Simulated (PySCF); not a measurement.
Species: (HMg-mu-Me)2, C2H8Mg2.
Geometry (PBE0-D3(BJ)/def2-SVP, Å), atoms numbered from 1 in this order:
```
atom  x, y, z in Å
Mg1   -0.0842    1.2544    0.5469
H2    -0.2324    2.7907    1.2737
C3    -1.6877   -0.3279    0.5091
Mg4    0.0874   -1.2584   -0.5389
H5     0.2631   -2.8255   -1.1900
C6     1.6819    0.3345   -0.5250
H7    -1.7979   -0.4825    1.6001
H8    -2.1871   -1.2125    0.0664
H9    -2.3919    0.4907    0.2592
H10    2.4446   -0.2034    0.0712
H11    2.0210    1.3889   -0.4952
H12    1.8832    0.0511   -1.5775
```

The calculation used PBE0-D3(BJ)/def2-SVP geometry optimisation, gas phase (PySCF 2.14.0).

Task: Which atoms are bound to Mg1, and at what distances?

Result: 3 atoms: H2 1.706 Å, C3 2.253 Å, C6 2.261 Å. The nearest atom not counted as bound is H11, at 2.35 Å.

Task: List the angles at Mg1.

Result: 
```
    angle  degrees  distance of the outer atoms (Å)
H2–Mg1–C6    129.5                             3.60
H2–Mg1–C3    125.3                             3.53
C3–Mg1–C6    105.2                             3.59
```

Task: What is the shape at Mg1?

Result: Planar: angles 129.5°, 125.3° and 105.2°, sum 360.0°, 0.01 Å off the plane of its three neighbours.

Task: Which atoms are bound to C3, and at what distances?

Result: 5 atoms: H7 1.107 Å, H8 1.108 Å, H9 1.108 Å, Mg1 2.253 Å, Mg4 2.262 Å. The nearest atom not counted as bound is H2, at 3.53 Å.

Task: List the angles at C3.

Result: 
| angle | degrees | distance of the outer atoms (Å) |
| --- | --- | --- |
| Mg1–C3–H8 | 152.6 | 3.28 |
| Mg4–C3–H9 | 134.3 | 3.14 |
| Mg4–C3–H7 | 118.5 | 2.95 |
| H7–C3–H9 | 105.2 | 1.76 |
| H7–C3–H8 | 103.7 | 1.74 |
| H8–C3–H9 | 102.3 | 1.73 |
| Mg1–C3–H7 | 98.8 | 2.66 |
| Mg1–C3–H9 | 86.4 | 2.45 |
| Mg4–C3–H8 | 80.8 | 2.35 |
| Mg1–C3–Mg4 | 74.8 | 2.74 |

Task: Describe the arrangement about C3 in numbers.

Result: τ5 = (β − α)/60° = 0.31 from the two widest angles, 152.6° and 134.3° (0 for a square pyramid, 1 for a trigonal bipyramid).

Task: What are the rotational constants (commonest isotopes, rigid rotor)?

Result: A = 4554, B = 4374, C = 2295 MHz: an asymmetric top.

Point group: C2 (tolerance 0.08 Å). Charge 0, singlet. Whether it is a minimum is left open (no frequencies).

The run took 48 s on Arm Neoverse V1, one thread, shared host. This is the geometry optimisation.
